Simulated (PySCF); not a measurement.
# Hs⁸³⁺: ionisation energy

Hs⁸³⁺ [Ar] 3d7 [3d3/2^4 3d5/2^3, M_J = 9/2] → Hs⁸⁴⁺ [Ar] 3d6 [3d3/2^4 3d5/2^2, M_J = 4], as a difference of total energies. All numbers are calculated (PySCF 2.14, the two-component X2C-1e Hamiltonian, in an uncontracted even-tempered set (14 s from 36 bohr⁻², ratio 2.8; 13 p from 46 bohr⁻², ratio 2.8; 8 d from 46 bohr⁻², ratio 2.8; 3 f from 150 bohr⁻², ratio 3)). Correlated levels: [Ne] frozen; the 58 highest virtual spinors dropped. "Screened" scales the spin-orbit matrix elements by Boettger's factors to mimic the two-electron term; Breit and QED terms are absent.

| method | ionisation energy (eV) |
| --- | --- |
| GHF (spin-free) | 11990.4 |
| GMP2 (spin-free) | 11991.5 |
| GHF (screened spin-orbit) | 11836.3 |
| GMP2 (screened spin-orbit) | 11836.5 |

Breit and QED terms and the two-electron picture change are absent.

The spin-free rows relax to the high-spin LS determinant and lack the spin-orbit shift.

The labels give the starting determinants; with spin-orbit coupling the two ends relaxed to ⟨J²⟩ = 24.75, ⟨L²⟩ = 17.09, ⟨S²⟩ = 2.65 and ⟨J²⟩ = 20.00, ⟨L²⟩ = 14.39, ⟨S²⟩ = 2.87.

For comparison: 11830 ± 190 eV (theoretical estimate listed by NIST; NIST Atomic Spectra Database, ionization energies).
